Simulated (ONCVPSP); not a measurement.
## PBEsol ONCV dataset for palladium (Pd), scalar-relativistic all-electron reference.

Pd (Z = 46), optimised norm-conserving Vanderbilt (ONCV), made with ONCVPSP 4.0.1 (PBEsol, scalar-relativistic). Core [Ar] 3d10, reference 4s2 4p6 4d10. Waves: 4s: rc 1.60 bohr, ncon 4, nbas 7, qcut 8.7 1/bohr, 2 projectors, debl 2.7 Ha; 4p: rc 1.35 bohr, ncon 3, nbas 6, qcut 10.8 1/bohr, 2 projectors, debl 3.6 Ha; 4d: rc 2.10 bohr, ncon 4, nbas 8, qcut 7.2 1/bohr, 2 projectors, debl 3.3 Ha. Local part: polynomial inside 0.95 bohr (lpopt 5, dvloc0 -1 Ha). Core correction: Teter function, fcfact 4.25, rcfact 1.1.

In the s channel the program set the typed energies aside and used -3.133, 0.250 Ha.

All-electron outer shells of the reference configuration (PBEsol, scalar-relativistic, ld1.x):

| shell | level (eV) | outermost node (bohr) | outermost maximum (bohr) |
| --- | --- | --- | --- |
| 4s | -85.25 | 0.45 | 0.85 |
| 4p | -51.14 | 0.46 | 0.91 |
| 4d | -4.05 | 0.45 | 1.10 |

What the tests gave:

| Quantity | Value |
| --- | --- |
| Cutoffs needed | 38 Ha and 46 Ha (the cutoffs (Ha) at which the residual kinetic energy of the hardest occupied pseudo-wave falls to 1 and 0.1 mHa per electron) |
| Ghost test | no bound ghost flagged; GHOST(+) flagged for s at 140.5 eV |
| Configuration tests | 1 of 4 tests not solved or not reliable |
| rms error of d²Exc/dni dnj | 4.68 mHa without and 1.31 mHa with the model core |

Generation and tests took about 4.5 s on one core of a shared server CPU.
